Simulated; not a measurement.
The structure below was handed to an optimiser as a first guess. Disilylmethane (intended: SMILES [SiH3]C[SiH3]), flat 2D drawing taken as the geometry; pre-relaxed with B3LYP (VWN5)/def2-TZVP. The geometry shown is the pre-relaxed one.

```xyz
11

Si     2.0181    -0.0002     0.0000
C     -0.0001     0.0000     0.0000
Si    -2.0181     0.0002     0.0000
H      3.5456    -0.0002     0.0000
H      1.9833    -1.5096     0.0000
H      1.9836     1.5093     0.0000
H      0.0002     1.0581     0.0000
H      0.0000    -1.0581     0.0000
H     -3.5456     0.0004     0.0000
H     -1.9835    -1.5093     0.0000
H     -1.9834     1.5097     0.0000
```
Charge 0, spin multiplicity 1.

### Question
Describe the outcome of relaxing it with frozen-core MP2/def2-TZVP, restricted as run.

### Answer
After 5 energy evaluations the energy has fallen by 0.66 kJ/mol and the intended bonds are there. The end point (D2h): saddle of order 4, 1509i, 1082i, 986i, 786i cm⁻¹. The lowest imaginary mode moves mainly H6, H5, H11, H10, H4. The symmetry of the start probably held the run here.
Displaced along the imaginary mode, the structure relaxes by a further 861.0 kJ/mol and now the bonds are those of the previous point (now against before: C–Si 1.88 against 2.00 Å; sorted bond angles differing by up to 73°). The end point (C2v): minimum.

Final geometry:
```xyz
11

Si     1.5804     0.1434     0.1318
C      0.0000    -0.4608    -0.6772
Si    -1.5803     0.1437     0.1318
H      1.6272    -0.2980     1.5438
H      2.7719    -0.3860    -0.5686
H      1.6319     1.6223     0.0993
H      0.0000    -0.1477    -1.7267
H     -0.0001    -1.5560    -0.6729
H     -1.6273    -0.2977     1.5438
H     -2.7720    -0.3855    -0.5686
H     -1.6316     1.6226     0.0993
```

So large a drop along so stiff a mode may mean that the electronic configuration changes on the way. Bonds are judged by distance (1.2 times the sum of covalent radii, 1.32 for bridging hydrogen, 1.5 where pieces are held stiffly; atoms across a flat four-ring of two O, N, S or halogen bridges, and doubly bridged s-block atoms, are not joined).
